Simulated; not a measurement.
Isolated molecules relaxed with PBE0-D4/def2-TZVP; ΔE leaves out vibrations. CCSD(T)/CBS is the MP2 limit (def2-TZVPP, def2-QZVPP) plus CCSD(T) − MP2 in def2-TZVPP, frozen cores. This one scheme is used for every species. DFT in def2-TZVPP. B3LYP here is the variant with VWN-RPA as its local correlation; programs differ in this. def2 core potentials past Kr. For Sb outer-core shells are correlated without core-valence functions, which leaves a few kJ/mol of doubt a bond. One conformer a species, not always the lowest.

Reaction (cleavage of the Sb–B bond): `[BH2][SbH][CH3]` + `CCO` → `CC[O][SbH][CH3]` + BH₃

`[BH2][SbH][CH3]`:

Z-matrix (Å, degrees):
```
C
Sb 1 2.161
H 1 1.088 2 111.2
H 1 1.089 2 109.0 3 -121.4
H 1 1.090 2 107.8 3 120.2
B 2 2.197 1 99.9 3 -55.0
H 2 1.704 1 97.7 3 42.7
H 6 1.194 2 120.0 1 147.2
H 6 1.195 2 120.1 1 -40.8
```

`CCO`:

```xyz
9

C    -0.102    0.536    0.732
C    -0.252   -0.531   -0.330
O     0.408   -0.204   -1.535
H    -0.666    0.272    1.630
H    -0.467    1.498    0.364
H     0.946    0.657    1.023
H    -1.304   -0.654   -0.598
H     0.097   -1.500    0.055
H     1.340   -0.075   -1.342
```

`CC[O][SbH][CH3]`:

```xyz
14

C    -0.166   -1.361   -1.253
C    -0.415    0.131   -1.296
O    -1.404    0.511   -0.365
Sb   -0.982    1.533    1.256
C     0.648    0.321    1.981
H     0.226   -1.666   -0.280
H     0.554   -1.654   -2.022
H    -1.098   -1.903   -1.428
H    -0.770    0.419   -2.293
H     0.526    0.676   -1.130
H     0.106    2.626    0.482
H     1.166    0.872    2.769
H     1.354    0.098    1.182
H     0.254   -0.606    2.397
```

BH₃:

```xyz
4

B     0.000    0.000    0.000
H    -0.253    0.940    0.690
H    -0.621   -1.012    0.119
H     0.873    0.072   -0.810
```

**Question.** Is it downhill or uphill in electronic energy at CCSD(T)/CBS, and by how much? (Estimate.)

**Answer.** The calculation gave: Nearly level: ΔE = +1.0 kJ/mol.

**Question.** What do these levels give: PBE-D4, ωB97M-V, B2PLYP, PBE, r2SCAN, B3LYP, SCS-MP2/def2-TZVPP, CCSD/def2-TZVPP, CCSD(T)/def2-TZVPP, HF/def2-QZVPP, SCS-MP2/def2-QZVPP, CCSD/CBS(def2)? (An estimate is asked.)

**Answer.** Computed: PBE-D4 12.2, ωB97M-V 0.2, B2PLYP 1.1, PBE 18.4, r2SCAN 8.3, B3LYP 4.5, SCS-MP2/def2-TZVPP -3.6, CCSD/def2-TZVPP 6.2, CCSD(T)/def2-TZVPP 5.3, HF/def2-QZVPP -3.6, SCS-MP2/def2-QZVPP -6.5, CCSD/CBS(def2) 1.9 kJ/mol.

Largest T1 diagnostic among the species: 0.015.

In def2-TZVPP, CCSD(T) changes the Hartree–Fock value by +5.7 kJ/mol (the triples alone add −0.9 kJ/mol) and MP2 changes it by +3.1 kJ/mol. The D4 term adds −9.5 kJ/mol with B3LYP and −5.7 kJ/mol with PBE0; it sums over pairs of atoms, weighted by their polarisabilities, and B3LYP, whose exchange is more repulsive, gets the larger term.

Wall times of runs on species here (4 to 14 atoms): PBE-D4/def2-TZVPP single point (4 runs), 0.65 to 6 s each on 2 threads, plus one NVIDIA H100 GPU for one of the runs; B97M-V/def2-TZVPP single point (3 runs), 1.1 to 5.5 s each on 2 threads; CCSD(T)/def2-QZVPP single point, 4.6 s on 2 threads; MP2/def2-QZVPP single point (3 runs), 5.5 to 15 s each on 2 threads, plus one NVIDIA H100 GPU for one of the runs; PBE0-D4/def2-TZVP relaxation (4 runs), 2 to 21 s each on 2 threads, plus one NVIDIA H100 GPU for one of the runs; PBE0-D4/def2-TZVP vibrational analysis (3 runs), 3.5 to 66 s each on 2 threads. They ran on AMD EPYC 7R13 or Intel Xeon 6975P-C (where recorded). Some hosts and some GPUs were shared with other jobs. The program was a development build.
